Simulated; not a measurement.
Reactions of CH$_{4}$FNOSi (`O[SiH2]N=CF`).

Program: an electronic-structure code. Geometries: PBE0-D4/def2-TZVP. ΔE: electronic, gas phase. CBS: MP2 limit from def2 TZ/QZ plus the TZ coupled-cluster correction, frozen cores. This one scheme is used for every species. Double bonds are as drawn, so ΔE can hold a change between cis and trans. Functionals use def2-TZVPP. B3LYP here is the variant with VWN-RPA as its local correlation; programs differ in this. For Br, Ge, Se outer-core shells are correlated without core-valence functions, which leaves a few kJ/mol of doubt a bond. Scalar relativity is left out up to krypton. One conformer a species, not always the lowest.

```json
{"reaction": "`O[SiH2]/N=C/F` + dimethylamine → `CN(C)[SiH2]O` + `N=CF`", "B3LYP-D4 (kJ/mol)": "-3", "MP2/CBS(def2) (kJ/mol)": "-3", "ωB97M-V (kJ/mol)": "-4", "CCSD(T)/CBS(def2) (kJ/mol)": "-4"}
{"reaction": "`O[SiH2]/N=C/F` + `OC(O)CF` → `O[SiH2]C(O)O` + `F/C=N\\CF`", "B3LYP-D4 (kJ/mol)": "108", "MP2/CBS(def2) (kJ/mol)": "123", "ωB97M-V (kJ/mol)": "115", "CCSD(T)/CBS(def2) (kJ/mol)": "118"}
{"reaction": "`O[SiH2]/N=C/F` + `N=CCF` → `N=C[SiH2]O` + `F/C=N\\CF`", "B3LYP-D4 (kJ/mol)": "93", "MP2/CBS(def2) (kJ/mol)": "102", "ωB97M-V (kJ/mol)": "95", "CCSD(T)/CBS(def2) (kJ/mol)": "97"}
{"reaction": "`O[SiH2]/N=C/F` + H₂Se → `O[SiH2][SeH]` + `N=CF`", "B3LYP-D4 (kJ/mol)": "-1", "MP2/CBS(def2) (kJ/mol)": "-6", "ωB97M-V (kJ/mol)": "-2", "CCSD(T)/CBS(def2) (kJ/mol)": "-6"}
{"reaction": "`O[SiH2]/N=C/F` + `[SiH3][SeH]` → `O[SiH2][Se][SiH3]` + `N=CF`", "B3LYP-D4 (kJ/mol)": "-8", "MP2/CBS(def2) (kJ/mol)": "-15", "ωB97M-V (kJ/mol)": "-10", "CCSD(T)/CBS(def2) (kJ/mol)": "-13"}
{"reaction": "`O[SiH2]/N=C/F` + `[SH][GeH3]` → `O[SiH2][S][GeH3]` + `N=CF`", "B3LYP-D4 (kJ/mol)": "-6", "MP2/CBS(def2) (kJ/mol)": "-12", "ωB97M-V (kJ/mol)": "-8", "CCSD(T)/CBS(def2) (kJ/mol)": "-11"}
{"reaction": "`O[SiH2]/N=C/F` + `C=[CH][AlH2]` → `C=[C]([AlH2])[SiH2]O` + `N=CF`", "B3LYP-D4 (kJ/mol)": "53", "MP2/CBS(def2) (kJ/mol)": "53", "ωB97M-V (kJ/mol)": "52", "CCSD(T)/CBS(def2) (kJ/mol)": "50"}
{"reaction": "`O[SiH2]/N=C/F` + `OCB(F)Br` → `O[SiH2]B(F)Br` + `OC/N=C\\F`", "B3LYP-D4 (kJ/mol)": "123", "MP2/CBS(def2) (kJ/mol)": "136", "ωB97M-V (kJ/mol)": "130", "CCSD(T)/CBS(def2) (kJ/mol)": "125"}
{"reaction": "`O[SiH2]/N=C/F` + `BO[Si](O)(O)O` → `O[SiH2]O[Si](O)(O)O` + `BN=CF`", "B3LYP-D4 (kJ/mol)": "-59", "MP2/CBS(def2) (kJ/mol)": "-50", "ωB97M-V (kJ/mol)": "-53", "CCSD(T)/CBS(def2) (kJ/mol)": "-51"}
{"reaction": "`O[SiH2]/N=C/F` + `B[BH][GeH3]` → `O[SiH2][BH][GeH3]` + `BN=CF`", "B3LYP-D4 (kJ/mol)": "-24", "MP2/CBS(def2) (kJ/mol)": "-14", "ωB97M-V (kJ/mol)": "-17", "CCSD(T)/CBS(def2) (kJ/mol)": "-19"}
```

Largest T1 diagnostic: 0.015, for `BN=CF`.

Wall times of runs on species here (3 to 14 atoms): PBE0-D4/def2-TZVPP single point (25 runs), 0.56 to 3.7 s each on 2 to 4 threads, plus one NVIDIA H100 GPU for one of the runs; B3LYP-D4/def2-TZVPP single point (25 runs), 0.81 to 6 s each on 2 to 4 threads, plus one NVIDIA H100 GPU for one of the runs; B97M-V/def2-TZVPP single point (19 runs), 2.3 to 12 s each on 2 to 4 threads; PBE0-D4/def2-TZVP relaxation (24 runs), 3.7 s to 2.8 min each on 2 to 4 threads, plus one NVIDIA H100 GPU for one of the runs; CCSD(T)/def2-TZVPP single point (25 runs), 1.4 s to 4.6 min each on 2 to 4 threads, plus one NVIDIA H100 GPU for one of the runs; PBE0-D4/def2-TZVP vibrational analysis (19 runs), 4.5 s to 4 min each on 2 to 4 threads. They ran on various AMD EPYC, Arm Neoverse and Intel Xeon processors (where recorded). Some hosts and some GPUs were shared with other jobs. The program was a development build.
